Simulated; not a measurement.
Species: Fl. Configuration: [Rn] 5f14 6d10 7s2 7p2 (a chosen configuration; the ground configuration is not known).

All-electron calculation, Dirac Kohn-Sham, PBE, spin-unpolarised, spherical densities, point nucleus; open shells fill j = l - 1/2 first. Program: a radial shooting solver on a logarithmic mesh with Libxc functionals.

Energy parts (eV):
| part | energy |
|---|---|
| total | -1359523.79 |
| kinetic | 2048129.70 |
| electron-nucleus | -3867758.11 |
| Hartree | 480079.34 |
| exchange-correlation | -19974.72 |

Orbitals (lengths in bohr, moments of r in powers of bohr):
| orbital | occ. | eigenvalue (eV) | <r^4> | <r^2> | small-component weight |
|---|---|---|---|---|---|
| 1s1/2 | 2 | -202973.6 | 5.371e-08 | 0.0001293 | 2.20e-01 |
| 2s1/2 | 2 | -41636.90 | 6.359e-06 | 0.001835 | 5.45e-02 |
| 2p1/2 | 2 | -40311.62 | 3.332e-06 | 0.001181 | 5.46e-02 |
| 2p3/2 | 4 | -28204.07 | 0.00001082 | 0.002336 | 4.03e-02 |
| 3s1/2 | 2 | -11189.81 | 0.0002323 | 0.01225 | 1.91e-02 |
| 3p1/2 | 2 | -10612.20 | 0.0001889 | 0.01074 | 1.90e-02 |
| 3p3/2 | 4 | -7672.315 | 0.0004407 | 0.01675 | 1.48e-02 |
| 3d3/2 | 4 | -6886.028 | 0.0002638 | 0.01223 | 1.47e-02 |
| 3d5/2 | 6 | -6400.627 | 0.0003249 | 0.01373 | 1.38e-02 |
| 4s1/2 | 2 | -3223.070 | 0.004369 | 0.05522 | 7.46e-03 |
| 4p1/2 | 2 | -2952.744 | 0.004239 | 0.05376 | 7.34e-03 |
| 4p3/2 | 4 | -2110.161 | 0.008749 | 0.07784 | 5.71e-03 |
| 4d3/2 | 4 | -1726.234 | 0.008226 | 0.07362 | 5.47e-03 |
| 4d5/2 | 6 | -1594.320 | 0.009739 | 0.08034 | 5.15e-03 |
| 4f5/2 | 6 | -1091.181 | 0.007851 | 0.06835 | 4.79e-03 |
| 4f7/2 | 8 | -1052.150 | 0.008490 | 0.07128 | 4.66e-03 |
| 5s1/2 | 2 | -850.3538 | 0.06260 | 0.2125 | 2.85e-03 |
| 5p1/2 | 2 | -731.4249 | 0.06869 | 0.2210 | 2.73e-03 |
| 5p3/2 | 4 | -487.2735 | 0.1400 | 0.3158 | 2.06e-03 |
| 5d3/2 | 4 | -324.6533 | 0.1821 | 0.3535 | 1.82e-03 |
| 5d5/2 | 6 | -290.8940 | 0.2172 | 0.3860 | 1.69e-03 |
| 6s1/2 | 2 | -160.3189 | 1.041 | 0.8640 | 8.77e-04 |
| 6p1/2 | 2 | -117.1285 | 1.383 | 0.9854 | 7.71e-04 |
| 5f5/2 | 6 | -98.0559 | 0.4359 | 0.5157 | 1.26e-03 |
| 5f7/2 | 8 | -90.6983 | 0.4806 | 0.5405 | 1.21e-03 |
| 6p3/2 | 4 | -64.0925 | 3.387 | 1.528 | 5.08e-04 |
| 6d3/2 | 4 | -16.9113 | 11.19 | 2.585 | 3.07e-04 |
| 7s1/2 | 2 | -13.4676 | 46.00 | 5.443 | 1.41e-04 |
| 6d5/2 | 6 | -12.6664 | 16.01 | 3.040 | 2.63e-04 |
| 7p1/2 | 2 | -4.9123 | 150.9 | 9.239 | 8.16e-05 |
| 7p3/2 | 0 | -1.3788 | 1078 | 23.55 | 2.87e-05 |

The highest occupied level is 7p1/2 at -4.912 eV. Summed over all electrons, <r^2> = 83.58 bohr^2, which gives a Langevin (diamagnetic) susceptibility term of -66.2 x 10^-6 cm^3/mol. The density falls to 0.001 e/bohr^3 at r = 4.45 bohr.

Run time: the calculation behind this took 0.24 s of wall time on one thread (processor not recorded).
